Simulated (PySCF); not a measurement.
C₃H₁₂InN, charge +1, doublet, geometry from GFN2-xTB (such geometries of metal compounds can be far from the true shape) (a state made from the parent by changing its charge; the spin is typed, not shown lowest) (all electrons, no relativity); PBE/3-21G run with PySCF.

PySCF was given this input:
```python
from pyscf import gto, scf, dft

mol = gto.M(
    atom='''
In   -0.232940    0.000245    0.042429
C     0.350240    2.266150    0.211383
H     1.432643    2.315364    0.193711
H    -0.077773    2.636921    1.135532
H    -0.113999    2.694446   -0.669289
C     0.827457   -0.305500    2.108164
H     1.772623    0.224100    2.084912
H     0.937647   -1.382887    2.158513
H     0.146004    0.080509    2.857402
C    -1.838399   -1.047188   -1.084933
H    -2.809173   -0.755940   -0.689668
H    -1.700592   -2.121355   -0.973157
H    -1.764598   -0.762387   -2.133346
N     1.669642   -0.801402   -1.279846
H     1.571945   -1.797835   -1.470195
H     2.577674   -0.674998   -0.835820
H     1.718356   -0.338910   -2.186376
''',
    basis='3-21g',
    charge=1,
    spin=1,
    verbose=4,
)

mf = dft.UKS(mol)
mf.xc = 'pbe'
mf.kernel()
```

It wrote (shortened):

```
PySCF version 2.14.0

[INPUT] verbose = 4
[INPUT] num. atoms = 17
[INPUT] num. electrons = 85
[INPUT] charge = 1
[INPUT] spin (= nelec alpha-beta = 2S) = 1
[INPUT] symmetry False subgroup None
[INPUT] Mole.unit = angstrom
[INPUT] Symbol           X                Y                Z      unit          X                Y                Z       unit  Magmom
[INPUT]  1 In    -0.232940000000   0.000245000000   0.042429000000 AA   -0.440192803456   0.000462982901   0.080179189739 Bohr   0.0
[INPUT]  2 C      0.350240000000   2.266150000000   0.211383000000 AA    0.661857677868   4.282402857183   0.399455977389 Bohr   0.0
[INPUT]  3 H      1.432643000000   2.315364000000   0.193711000000 AA    2.707302904275   4.375403838677   0.366060737316 Bohr   0.0
[INPUT]  4 H     -0.077773000000   2.636921000000   1.135532000000 AA   -0.146969669886   4.983058502114   2.145844485680 Bohr   0.0
[INPUT]  5 H     -0.113999000000   2.694446000000  -0.669289000000 AA   -0.215426888474   5.091764997430  -1.264772908184 Bohr   0.0
[INPUT]  6 C      0.827457000000  -0.305500000000   2.108164000000 AA    1.563667109854  -0.577311331055   3.983852585668 Bohr   0.0
[INPUT]  7 H      1.772623000000   0.224100000000   2.084912000000 AA    3.349771992105   0.423487624515   3.939912673819 Bohr   0.0
[INPUT]  8 H      0.937647000000  -1.382887000000   2.158513000000 AA    1.771896031520  -2.613277691221   4.078998406313 Bohr   0.0
[INPUT]  9 H      0.146004000000   0.080509000000   2.857402000000 AA    0.275907573091   0.152139960563   5.399707207784 Bohr   0.0
[INPUT] 10 C     -1.838399000000  -1.047188000000  -1.084933000000 AA   -3.474070617674  -1.978898520931  -2.050226233503 Bohr   0.0
[INPUT] 11 H     -2.809173000000  -0.755940000000  -0.689668000000 AA   -5.308567606523  -1.428519566604  -1.303283636877 Bohr   0.0
[INPUT] 12 H     -1.700592000000  -2.121355000000  -0.973157000000 AA   -3.213653129626  -4.008779962977  -1.839000206203 Bohr   0.0
[INPUT] 13 H     -1.764598000000  -0.762387000000  -2.133346000000 AA   -3.334606939955  -1.440702630929  -4.031439668936 Bohr   0.0
[INPUT] 14 N      1.669642000000  -0.801402000000  -1.279846000000 AA    3.155166106071  -1.514430295679  -2.418558421620 Bohr   0.0
[INPUT] 15 H      1.571945000000  -1.797835000000  -1.470195000000 AA    2.970545532879  -3.397415767157  -2.778265899705 Bohr   0.0
[INPUT] 16 H      2.577674000000  -0.674998000000  -0.835820000000 AA    4.871097898412  -1.275561354629  -1.579470889434 Bohr   0.0
[INPUT] 17 H      1.718356000000  -0.338910000000  -2.186376000000 AA    3.247222224503  -0.640447080876  -4.131651845322 Bohr   0.0

nuclear repulsion = 496.436038448823
number of shells = 57
number of NR pGTOs = 177
number of NR cGTOs = 91
basis = 3-21g
ecp = {}

******** <class 'pyscf.dft.uks.UKS'> ********
method = UKS
initial guess = minao
damping factor = 0
level_shift factor = 0
DIIS = <class 'pyscf.scf.diis.CDIIS'>
diis_start_cycle = 1
diis_space = 8
diis_damp = 0
SCF conv_tol = 1e-09
SCF conv_tol_grad = None
SCF max_cycles = 50
direct_scf = True
direct_scf_tol = 1e-13
number electrons alpha = 43  beta = 42
XC library pyscf.dft.libxc version 7.1.2
    S. Lehtola, C. Steigemann, M. J. T. Oliveira, and M. A. L. Marques,  SoftwareX 7, 1–5 (2018)
XC functionals = pbe
    J. P. Perdew, K. Burke, and M. Ernzerhof,  Phys. Rev. Lett. 77, 3865 (1996)
    J. P. Perdew, K. Burke, and M. Ernzerhof,  Phys. Rev. Lett. 78, 1396 (1997)
    J. P. Perdew, K. Burke, and M. Ernzerhof,  Phys. Rev. Lett. 77, 3865 (1996)
    J. P. Perdew, K. Burke, and M. Ernzerhof,  Phys. Rev. Lett. 78, 1396 (1997)
radial grids:
    Treutler-Ahlrichs [JCP 102, 346 (1995); DOI:10.1063/1.469408] (M4) radial grids

becke partition: Becke, JCP 88, 2547 (1988); DOI:10.1063/1.454033
pruning grids: <function nwchem_prune>
grids dens level: 3
symmetrized grids: False
atomic radii adjust function: <function treutler_atomic_radii_adjust>
small_rho_cutoff = 0
Set gradient conv threshold to 3.16228e-05
tot grids = 195832
init E= -5879.75221008577

cycle= 1 E= -5891.42685287289  delta_E= -11.7  |g|= 0.387  |ddm|= 2.37
cycle= 2 E= -5891.26552526741  delta_E= 0.161  |g|= 0.617  |ddm|= 1.09
cycle= 3 E= -5891.48317968043  delta_E= -0.218  |g|= 0.187  |ddm|= 0.896
cycle= 4 E= -5891.5074162494  delta_E= -0.0242  |g|= 0.0597  |ddm|=  0.3
cycle= 5 E= -5891.50746061547  delta_E= -4.44e-05  |g|= 0.0602  |ddm|= 0.168
cycle= 6 E= -5891.51021314718  delta_E= -0.00275  |g|= 0.00373  |ddm|= 0.0889
cycle= 7 E= -5891.5102204665  delta_E= -7.32e-06  |g|= 0.00351  |ddm|= 0.0098
cycle= 8 E= -5891.51022592301  delta_E= -5.46e-06  |g|= 0.00109  |ddm|= 0.00345
cycle= 9 E= -5891.51022689174  delta_E= -9.69e-07  |g|= 0.000253  |ddm|= 0.00176
cycle= 10 E= -5891.51022694832  delta_E= -5.66e-08  |g|= 8.95e-05  |ddm|= 0.000616
cycle= 11 E= -5891.51022695687  delta_E= -8.55e-09  |g|= 2.37e-05  |ddm|= 0.000229
cycle= 12 E= -5891.51022695743  delta_E= -5.57e-10  |g|= 4.24e-06  |ddm|= 5.27e-05
Extra cycle  E= -5891.51022695739  delta_E= 3.82e-11  |g|= 1.15e-05  |ddm|= 2.56e-05
converged SCF energy = -5891.51022695739  <S^2> = 0.75634895  2S+1 = 2.0063389
```
